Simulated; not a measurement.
# Molecular dynamics of CuRe12

Input:

```yaml
accuracy: low
crystal:
  lattice:
    - [5.52, 0.0, 0.0]
    - [-4.14, 7.17069, 0.0]
    - [0.0, 0.0, 4.4574]
  atoms:
    - { symbol: Re, position: [-0.01272674, -0.0414357, -0.09984335] }
    - { symbol: Re, position: [0.19595454, 0.2373188, 0.52393857] }
    - { symbol: Re, position: [-0.01254687, 0.30542192, 0.01278748] }
    - { symbol: Re, position: [0.10087235, 0.50790442, 0.50839907] }
    - { symbol: Re, position: [-0.0011128, 0.64177433, 0.01725629] }
    - { symbol: Re, position: [0.18499656, 0.88058147, 0.44448704] }
    - { symbol: Re, position: [0.47628697, 0.00230186, -0.02217972] }
    - { symbol: Re, position: [0.64376462, 0.21486433, 0.50895885] }
    - { symbol: Re, position: [0.49774408, 0.32128439, 0.01683434] }
    - { symbol: Re, position: [0.68944679, 0.56940673, 0.54739148] }
    - { symbol: Re, position: [0.47633629, 0.61987543, 0.10932248] }
    - { symbol: Re, position: [0.7772991, 0.96579179, 0.35975618] }
    - { symbol: Cu, position: [0.47494901, 0.76756963, 0.68749749] }
basis:
  ecutwfc: 420.0
kpoints:
  mp_grid: { grid: [3, 2, 3] }
hamiltonian:
  xc: pbesol
scf:
  occupations: { method: fermi_dirac, width: 0.1 }
  lower_state_search: "off"
md:
  timestep: 4.5
  n_steps: 180
  ensemble: nvt_langevin
  temperature: 900.0
  initial_velocities: maxwell_boltzmann
  seed: 692623
  friction: 0.05
```

Launched with:

```bash
$ dft run input.yaml --threads 2 --pin off --max-ram 5120MiB --backend cpu --events-out ev --progress --plain --runs-dir out
```

It starts from a relaxed structure.

Output, in part (step lines):

```
md step     0: t =     0.00 fs  T =   830.8 K  F+E_penalty+E_count = -135429.48477892 eV  E_kin = 1.396008 eV  (9 SCF iters)
md step     1: t =     4.50 fs  T =   977.0 K  F+E_penalty+E_count = -135429.45355483 eV  E_kin = 1.641707 eV  (7 SCF iters)
md step     2: t =     9.00 fs  T =   905.0 K  F+E_penalty+E_count = -135429.36729584 eV  E_kin = 1.520772 eV  (7 SCF iters)
md step     3: t =    13.50 fs  T =   874.7 K  F+E_penalty+E_count = -135429.25052060 eV  E_kin = 1.469835 eV  (7 SCF iters)
md step     4: t =    18.00 fs  T =   923.0 K  F+E_penalty+E_count = -135429.09996281 eV  E_kin = 1.551043 eV  (8 SCF iters)
md step     5: t =    22.50 fs  T =   931.6 K  F+E_penalty+E_count = -135428.92996531 eV  E_kin = 1.565464 eV  (7 SCF iters)
md step     6: t =    27.00 fs  T =  1123.4 K  F+E_penalty+E_count = -135428.75314182 eV  E_kin = 1.887759 eV  (7 SCF iters)
md step     7: t =    31.50 fs  T =  1201.0 K  F+E_penalty+E_count = -135428.56598502 eV  E_kin = 2.018148 eV  (7 SCF iters)
[... lines left out ...]
md step   179: t =   805.50 fs  T =   817.1 K  F+E_penalty+E_count = -135427.66586257 eV  E_kin = 1.372976 eV  (7 SCF iters)
md step   180: t =   810.00 fs  T =  1075.1 K  F+E_penalty+E_count = -135427.66777436 eV  E_kin = 1.806542 eV  (8 SCF iters)
```

The steps, from the saved trajectory:

| time (fs) | T (K) | potential energy less start (eV) |
| --- | --- | --- |
| 0 | 831 | 0.000 |
| 27 | 1123 | 0.732 |
| 54 | 857 | 1.390 |
| 81 | 850 | 1.188 |
| 108 | 1028 | 1.549 |
| 135 | 531 | 1.748 |
| 162 | 847 | 1.589 |
| 189 | 983 | 1.983 |
| 216 | 1277 | 1.441 |
| 243 | 1038 | 1.179 |
| 270 | 733 | 1.215 |
| 297 | 1073 | 1.190 |
| 324 | 1212 | 1.307 |
| 351 | 906 | 1.346 |
| 378 | 985 | 1.445 |
| 405 | 641 | 1.637 |
| 432 | 1178 | 1.065 |
| 459 | 747 | 1.711 |
| 486 | 938 | 1.715 |
| 513 | 733 | 1.558 |
| 540 | 799 | 1.851 |
| 567 | 523 | 1.425 |
| 594 | 778 | 1.215 |
| 621 | 823 | 1.152 |
| 648 | 604 | 1.546 |
| 675 | 956 | 1.091 |
| 702 | 819 | 1.275 |
| 729 | 868 | 2.043 |
| 756 | 718 | 2.424 |
| 783 | 908 | 1.553 |
| 810 | 1075 | 1.817 |

The run went to its last step. A run of 0.81 ps of so small a system gives no equilibrium averages. Limits of this set-up: coarse k mesh, a small cell, in which the defect meets its images, a typed lattice constant that wasn't relaxed here, low accuracy level.

Mean squared displacements from the first frame to the last, about the centre of mass: Re 0.03 Å², Cu 0.06 Å².

Last frame:

```xyz
13
Lattice="5.5200 0.0000 0.0000 -4.1400 7.1707 0.0000 0.0000 0.0000 4.4574" Properties=species:S:1:pos:R:3
Re 0.017 -0.058 -0.728
Re 0.184 1.879 2.217
Re -1.480 2.208 -0.085
Re -1.528 3.682 2.129
Re -2.862 4.756 -0.213
Re -2.547 6.293 1.880
Re 2.636 -0.084 -0.315
Re 2.775 1.475 2.163
Re 1.296 2.340 0.027
Re 1.417 4.051 2.251
Re -0.024 4.662 0.407
Re 0.390 7.157 1.330
Cu -0.381 5.444 2.807
```

Time of the run: 26 min on 2 threads of Intel(R) Xeon(R) Platinum 8259CL CPU @ 2.50GHz (Skylake/Cascade Lake), on a shared host, peak memory 0.8 GiB.
